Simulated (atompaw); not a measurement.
**Sb (Z = 51): PAW (atompaw) pseudisation with PBE, scalar-relativistic reference atom.**

The input file (atompaw 4.2.0.5):

```
Sb 51
GGA-PBE scalarrelativistic loggrid 1500 logderivrange -13 5 451
5 5 4 0 0 0
5 1 3
0 0 0
c
c
c
v
v
c
c
v
v
c
v
2
1.65 1.55 1.65 1.55
n
n
y
0.65
n
custom polynom vanderbiltortho sinc
bessel
1.15
1.30
1.25
1.65
1.65
1.65
PWSCFOUT
UPFDX 0.0125d0 UPFXMIN -7.d0 UPFZMESH 51.d0
END
```

Command:

```bash
atompaw < Sb.input > Sb.log
```

Resulting log (summary file):

```
Completed calculations for Sb (AE)

 Exchange-correlation type: GGA, Perdew-Burke-Ernzerhof

 Radial integration grid is logarithmic
 r0 =   1.7079462E-04 h =   8.7105254E-03   n =      1500 rmax =   8.0000000E+01

 Scalar relativistic calculation

 AEatom converged in  32 iterations
   nz     =  51.00
   delta  =       5.686923843717E-17

 All Electron Orbital energies:
  n  l      occupancy      energy
  1  0      2.0000000E+00 -2.2274354E+03
  2  0      2.0000000E+00 -3.3894963E+02
  3  0      2.0000000E+00 -6.6452300E+01
  4  0      2.0000000E+00 -1.0939119E+01
  5  0      2.0000000E+00 -9.4305315E-01
  2  1      6.0000000E+00 -3.0428394E+02
  3  1      6.0000000E+00 -5.5153219E+01
  4  1      6.0000000E+00 -7.4812156E+00
  5  1      3.0000000E+00 -3.5485471E-01
  3  2      1.0000000E+01 -3.7915629E+01
  4  2      1.0000000E+01 -2.4627677E+00

 Total energy
   Total                    :   -12962.90175608616482

 ---
 Completed calculations for Sb (SC)

 Exchange-correlation type: GGA, Perdew-Burke-Ernzerhof

 Radial integration grid is logarithmic
 r0 =   1.7079462E-04 h =   8.7105254E-03   n =      1500 rmax =   8.0000000E+01

 Scalar relativistic calculation

 SCatom converged in   4 iterations
   nz     =  51.00
   delta  =       3.353575800673E-16

 Valence Electron Orbital energies:
  n  l      occupancy      energy
   4  0      2.0000000E+00 -1.0939119E+01
   5  0      2.0000000E+00 -9.4305315E-01
   4  1      6.0000000E+00 -7.4812156E+00
   5  1      3.0000000E+00 -3.5485471E-01
   4  2      1.0000000E+01 -2.4627677E+00

 Total energy
   Total                    :   -12962.90175608425852
   Valence                  :     -773.04108516803387

 PAW parameters:
       lmax =            2
         rc =    1.6582154166962007
        irc =         1055
   rc_shape =    1.5601185632443892
    rc_vloc =    1.6582154166962007
    rc_core =    1.5601185632443892
   Vloc: truncated form - Vps(r)=A.sin(qr)/r for r<rc
   Projector type: polynomial pseudization + Vanderbilt ortho.
   Sinc^2 compensation charge shape zeroed at   1.5601E+00

 Number of basis functions     6
 No.   n  nodes  l      Energy         Cp coeff         Occ
  1    4    3    0   -0.1093912E+02 -0.2385676E+00  0.2000000E+01
  2    5    4    0   -0.9430532E+00 -0.5198800E+01  0.2000000E+01
  3    4    2    1   -0.7481216E+01 -0.3993864E-01  0.6000000E+01
  4    5    3    1   -0.3548547E+00  0.1434388E+02  0.3000000E+01
  5    4    1    2   -0.2462768E+01 -0.4554472E+04  0.1000000E+02
  6  999    2    2    0.6500000E+00 -0.8179766E+04  0.0000000E+00

 Eigenvalues of overlap operator (in the basis of projectors):
    1        3.68984521E-01
    2        6.83339418E-01
    3        1.79383373E+00
    4        7.32217773E+00
    5        2.79260300E+02
    6        1.89507524E+10

 Orbital leakage outside PAW augmentation regions
   orb  is_core?  %out_of_sphere
   1 0    T           0.00
   2 0    T           0.00
   3 0    T           0.00
   4 0    F           0.56
   5 0    F          76.99
   2 1    T           0.00
   3 1    T           0.00
   4 1    F           1.48
   5 1    F          90.54
   3 2    T           0.00
   4 2    F           8.23

 Summary of PAW energies
   Total valence energy     :   -773.04109189751580
   Smooth energy            :    187.95556946248760
   One center               :   -960.99666136000337
   Smooth kinetic           :    107.16003338693207
   Vloc energy              :     72.87435329447669
   Smooth exch-corr         :    -28.96801827018972
   One-center xc            :   -311.23496064719700
```

The run took about 7.1 s on one core of a shared server CPU.
